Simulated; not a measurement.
Exchange energies: the exact (Fock) value of the Kohn-Sham orbitals and density-functional approximations, in hartree. Species: Fr [Rn] 7s1; Al2+ [Ne] 3s1. Calculated with a radial shooting solver on a logarithmic mesh with Libxc functionals: non-relativistic Kohn-Sham, PBE, spin-polarised, spherical densities, point nucleus. Every spin shell is full or empty, so the densities are truly spherical. Functionals are evaluated on that one density, not self-consistently.

| functional | Fr | Al2+ |
|---|---|---|
| exact | -394.333 | -17.6533 |
| LDA | -379.72 | -16.153 |
| PBEsol | -387.31 | -17.009 |
| revPBE | -393.14 | -17.651 |
| WC | -391.81 | -17.356 |
| AM05 | -380.43 | -16.363 |
| SOGGA | -387.29 | -16.999 |
| G96 | -396.01 | -17.678 |
| SCAN | -394.37 | -17.711 |

Time and hardware: of two timed runs behind this, the shorter took 0.13 s of wall time and the longer 0.34 s, on one thread (processor not recorded).
